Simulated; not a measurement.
Reactions of CH7InOSSi (`[CH3][In]([SH])[SiH2]O`).

Calculated with an electronic-structure code (gas phase, PBE0-D4/def2-TZVP geometries, no zero-point term in ΔE). CCSD(T)/CBS is the MP2 limit (def2-TZVPP, def2-QZVPP) plus CCSD(T) − MP2 in def2-TZVPP, frozen cores. This one scheme is used for every species. Functionals use def2-TZVPP. B3LYP here is the variant with VWN-RPA as its local correlation; programs differ in this. Elements past krypton have def2 core potentials. For Br, In outer-core shells are correlated without core-valence functions, which leaves a few kJ/mol of doubt a bond. Scalar relativity is left out up to krypton. One conformer a species, not always the lowest.

| reaction | B3LYP-D4 (eV) | MP2/CBS(def2) (eV) | B2PLYP (eV) |
| --- | --- | --- | --- |
| `[CH3][In]([SH])[SiH2]O` + `O[SiH](O)O` → `O[SiH2]O[SiH](O)O` + `[CH3][InH][SH]` | -1.13 | -1.12 | -1.15 |
| `[CH3][In]([SH])[SiH2]O` + `[SiH3]CS` → `O[SiH2]SC[SiH3]` + `[CH3][InH][SH]` | -0.39 | -0.45 | -0.38 |
| `[CH3][In]([SH])[SiH2]O` + `C[SiH2]N` → `C[SiH2]N[SiH2]O` + `[CH3][InH][SH]` | -0.56 | -0.59 | -0.59 |
| `[CH3][In]([SH])[SiH2]O` + CH₃SH → `CS[SiH2]O` + `[CH3][InH][SH]` | -0.46 | -0.52 | -0.48 |
| `[CH3][In]([SH])[SiH2]O` + BH₃ → `B[SiH2]O` + `[CH3][InH][SH]` | 0.49 | 0.58 | 0.47 |
| `[CH3][In]([SH])[SiH2]O` + `OC=S` → `O[SiH2]OC=S` + `[CH3][InH][SH]` | -0.82 | -0.84 | -0.87 |
| `[CH3][In]([SH])[SiH2]O` + `O[SiH2]S` → `[CH3][InH][SH]` + `O[SiH2][SiH](O)S` | 0.31 | 0.41 | 0.36 |
| `[CH3][In]([SH])[SiH2]O` + `C=CBr` → `C=C[SiH2]O` + `[CH3][In]([SH])[Br]` | -1.82 | -1.93 | -1.87 |
| `[CH3][In]([SH])[SiH2]O` + `[SiH3]O[SiH2]S` → `[CH3][In]([SH])[SH]` + `O[SiH2][SiH2]O[SiH3]` | 0.09 | 0.15 | 0.10 |

(1) Give the CCSD(T)/CBS values in the same order. (Estimate.)

Largest T1 diagnostic: 0.018, for `OC=S`.

Results:

(1) The calculation gave: -1.13, -0.42, -0.59, -0.48, 0.49, -0.83, 0.35, -1.90, 0.10 eV.

Wall-clock times of runs on species here (4 to 14 atoms): PBE0-D4/def2-TZVPP single point (22 runs), 0.35 to 16 s each on 2 to 4 threads, plus one NVIDIA H100 GPU for 3 of the runs; PBE0-D4/def2-TZVP vibrational analysis (17 runs), 3.5 s to 5 min each on 2 to 4 threads. They ran on various AMD EPYC, Arm Neoverse and Intel Xeon processors (where recorded). Some hosts and some GPUs were shared, so the times are rough. The program was a development build.
